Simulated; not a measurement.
One group Y is varied and pulled off as a radical: adamantane-like cage (HGe)3(YGe)O6. All species are isolated molecules in the gas phase. Each species was relaxed from one start; no search for lower structures was made at this level. Strings in code marks are SMILES.

Calculation: CAM-B3LYP-D3(BJ)/def2-SVP // PBE0-D3(BJ)/def2-SVP. All candidates: neutral, multiplicity 1.

```
Quantity           Value
-------------  ---------
LUMO             0.85 eV
HOMO           -10.36 eV
dipole moment     1.77 D
```

**Question.** Name which member has these values.
(A) adamantane-like cage (HGe)3(ethylGe)O6
(B) adamantane-like cage (HGe)3(trifluoromethylGe)O6
(C) adamantane-like cage (HGe)3(2,2,2-trifluoroethylGe)O6
(D) adamantane-like cage (HGe)3(phenylGe)O6

**Answer.** C, adamantane-like cage (HGe)3(2,2,2-trifluoroethylGe)O6. The others give adamantane-like cage (HGe)3(ethylGe)O6: 1.09 eV, -10.00 eV, 1.41 D; adamantane-like cage (HGe)3(phenylGe)O6: 0.19 eV, -8.84 eV, 1.71 D; adamantane-like cage (HGe)3(trifluoromethylGe)O6: 0.60 eV, -10.55 eV, 2.12 D
